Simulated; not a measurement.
(MeBe-mu-H)2 (C2H8Be2). The state is a singlet with charge 0. Geometry PBE0-D4/def2-TZVP.

Cartesian coordinates in Å:
```
Be -0.9402 -0.1705 0.3137
Be 0.9418 0.1532 -0.3184
C -2.5060 -0.4512 0.8702
C 2.5053 0.4509 -0.8725
H 0.1740 0.6523 0.8478
H -0.1718 -0.6710 -0.8514
H -3.1734 -0.8540 0.1026
H -2.9735 0.4528 1.2746
H -2.4957 -1.1800 1.6908
H 2.5087 1.3108 -1.5550
H 2.9256 -0.3887 -1.4350
H 3.2051 0.6951 -0.0673
```

HSE06 is defined as in plane-wave codes, on full-range PBE exchange.

(1) Estimate the orbital energies around the gap (eV) with PBE-D4/def2-SVP, PBE-D4/def2-TZVP, r2SCAN-D4/def2-TZVP, r2SCAN0-D4/def2-TZVP, HSE06-D4/def2-TZVP.

## Answers

(1) 
```csv
orbital,PBE-D4/def2-SVP,PBE-D4/def2-TZVP,r2SCAN-D4/def2-TZVP,r2SCAN0-D4/def2-TZVP,HSE06-D4/def2-TZVP
HOMO−5,-9.01,-9.10,-9.45,-10.82,-10.18
HOMO−4,-9.00,-9.10,-9.45,-10.79,-10.15
HOMO−3,-8.99,-9.08,-9.42,-10.77,-10.13
HOMO−2,-7.75,-7.81,-8.11,-9.30,-8.70
HOMO−1,-6.97,-7.03,-7.30,-8.59,-8.00
HOMO,-6.70,-6.77,-7.02,-8.29,-7.71
LUMO,-2.58,-2.63,-2.25,-1.59,-2.17
LUMO+1,0.33,-0.24,0.49,0.75,-0.02
LUMO+2,0.34,-0.11,0.57,0.90,0.16
LUMO+3,0.36,0.34,0.81,1.50,0.83
LUMO+4,0.93,0.91,1.49,2.14,1.43
LUMO+5,2.18,1.82,2.47,3.03,2.14
```

Timing: 5 timed runs behind this (inputs of 12 atoms) needed 0.55 to 1.6 s of wall time each (median 1.2 s), on 2 threads of Intel Xeon 6975P-C. Of these: PBE-D4/def2-SVP single point, 0.55 s; r2SCAN0-D4/def2-TZVP single point, 1.6 s. Each time covers all that its run computed. The hosts were shared, and the program was a development build.
